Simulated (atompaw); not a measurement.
## PBE PAW (atompaw) dataset for Ce, scalar-relativistic all-electron reference.

atompaw 4.2.0.5 input, output lines left out:

```
Ce 58
GGA-PBE scalarrelativistic loggrid 2001 logderivrange -5 5 251
6 6 5 4 0 0
6 0 1.5
6 1 0
5 2 1
4 3 1
0 0 0
c
c
c
c
v
v
c
c
c
v
v
c
c
v
v
3
2.74 1.98 2.24 1.48
n
n
y
0.5
n
y
3.35
n
custom rrkj vanderbiltortho sinc
4 -0.5 ultrasoft
2.08
2.74
2.34
2.48
2.74
2.74
0.94
0.94
```

Calculated quality:

```
Cutoffs needed                                           : 140 Ry and 230 Ry (the cutoffs (Ry, on a coarse ladder) from which the occupation-weighted sum of valence levels, in a spherical-Bessel basis at the reference potential, stays within 10 and 1 mRy of its value at 400 Ry)
Ghost test                                               : no extra level below or beside the all-electron valence levels (s, p, d, f tested) (spherical-Bessel basis up to 400 Ry, 20 bohr box)
Lowest eigenvalue of the overlap operator                : 0.08 (p channel)
Overlap eigenvalues printed by atompaw (projector basis) : 0.0704, 0.0741, 0.155, 0.318, 10.1, 10.5, 45.5, 69.6
Share of each valence orbital outside the PAW sphere     : 5s 2 %, 6s 87 %, 5p 7 %, 6p 95 %, 5d 45 %, 4f 2 %
```

Generation and tests took about 11 s on one core of a shared server CPU.
